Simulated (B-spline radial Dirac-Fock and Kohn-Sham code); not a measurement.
# X-ray scattering factor of Sg¹⁰¹⁺

System: the Sg¹⁰¹⁺ ion, configuration [He] 2s2 2p1 (predicted ground configuration).

Input file task.json (cfg lists n, l and occupation; rrms is the nuclear radius in fm):

```json
{"items": [{
  "Z": 106,
  "q": 101,
  "cfg": [[1, 0, 2], [2, 0, 2], [2, 1, 1]],
  "A": 269,
  "rrms": 5.9666,
  "do": ["scatter"],
  "s": [0.0, 0.09, 0.11, 0.12, 0.15, 0.17, 0.2, 0.24, 0.28, 0.33, 0.39, 0.46, 0.55, 0.64, 0.76, 0.89, 1.05, 1.24, 1.47, 1.73, 2.04, 2.4, 2.84],
  "pz": [0, 0.1, 0.15, 0.21, 0.31, 0.44, 0.64, 0.93, 1.4, 2.0, 2.9, 4.1, 6.0, 8.7, 13.0, 18.0, 27.0, 39.0, 56.0, 82.0, 120.0],
  "hv_scatter": [1000, 5000, 8047.8, 20000, 50000, 100000, 200000, 1000000]
}]}
```

Run with: `python xray_run.py task.json out`

The computed values come from a radial B-spline solver: configuration-average Dirac-Fock orbitals. f₀ is the Fourier transform of the spherical electron density, S the Waller-Hartree incoherent function, and s = sin θ/λ.

| s (Å⁻¹) | f₀ | S |
| --- | --- | --- |
| 0 | 5.000 | 0.000 |
| 0.09 | 5.000 | 0.001 |
| 0.11 | 4.999 | 0.001 |
| 0.12 | 4.999 | 0.001 |
| 0.15 | 4.999 | 0.002 |
| 0.17 | 4.998 | 0.003 |
| 0.2 | 4.998 | 0.003 |
| 0.24 | 4.997 | 0.005 |
| 0.28 | 4.996 | 0.007 |
| 0.33 | 4.994 | 0.010 |
| 0.39 | 4.992 | 0.013 |
| 0.46 | 4.989 | 0.018 |
| 0.55 | 4.984 | 0.026 |
| 0.64 | 4.979 | 0.036 |
| 0.76 | 4.970 | 0.050 |
| 0.89 | 4.959 | 0.069 |
| 1.05 | 4.943 | 0.095 |
| 1.24 | 4.920 | 0.132 |
| 1.47 | 4.889 | 0.183 |
| 1.73 | 4.847 | 0.251 |
| 2.04 | 4.790 | 0.343 |
| 2.4 | 4.713 | 0.464 |
| 2.84 | 4.606 | 0.628 |

f₀ starts at the number of electrons, 5. The sum of ⟨r²⟩ over the electrons is 0.007118 bohr².
